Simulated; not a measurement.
Results of a calculation; reference values are marked as such.
Dispersion coefficients C6 (hartree bohr^6) between ground-configuration atoms and ions, from the Casimir-Polder integral (3/pi) of alpha_A(iw) alpha_B(iw). Code: a radial shooting solver on a logarithmic mesh with Libxc functionals. Model: non-relativistic Kohn-Sham, LDA (Slater exchange, Perdew-Wang correlation), spin-polarised, spherical densities, point nucleus; open shells are filled with parallel spins first (spin-orbit coupling, left out, can overturn this in heavy ions). Response by self-consistent Sternheimer equations with the Hartree and adiabatic LDA kernel. For heavy and open-shell atoms this level of theory can miss by tens of per cent.

| C6 | Md3+ | Lr | At2+ | Db+ | Sg2+ | Mg | Eu |
|---|---|---|---|---|---|---|---|
| Md3+ | 45.87 |  |  |  |  |  |  |
| Lr | 245.0 | 3472 |  |  |  |  |  |
| At2+ | 77.97 | 574.4 | 150.6 |  |  |  |  |
| Db+ | 149.7 | 1659 | 326.4 | 845.4 |  |  |  |
| Sg2+ | 98.37 | 917.3 | 201.4 | 485.8 | 287.3 |  |  |
| Mg | 104.7 | 1462 | 249.5 | 710.7 | 394.0 | 623.0 |  |
| Eu | 229.6 | 3454 | 545.9 | 1620 | 888.1 | 1444 | 3458 |

Static polarisabilities (bohr^3): Md3+ ([Rn] 5f12) 6.483, Lr ([Rn] 5f14 7s2 7p1) 191.7, At2+ ([Hg] 6p3) 17.97, Db+ ([Rn] 5f14 6d2 7s2) 72.24, Sg2+ ([Rn] 5f14 6d3 7s1) 36.25, Mg ([Ne] 3s2) 71.39, Eu ([Xe] 4f7 6s2) 206.7. The combination rule 2 Ca Cb / ((alpha_b/alpha_a) Ca + (alpha_a/alpha_b) Cb) gives 487.3 for Sg2+-Db+, against 485.8 from the integral.

Run times: 7 timed runs behind this took 0.39 to 6.4 s of wall time each (median 2.8 s), on one thread (processor not recorded).
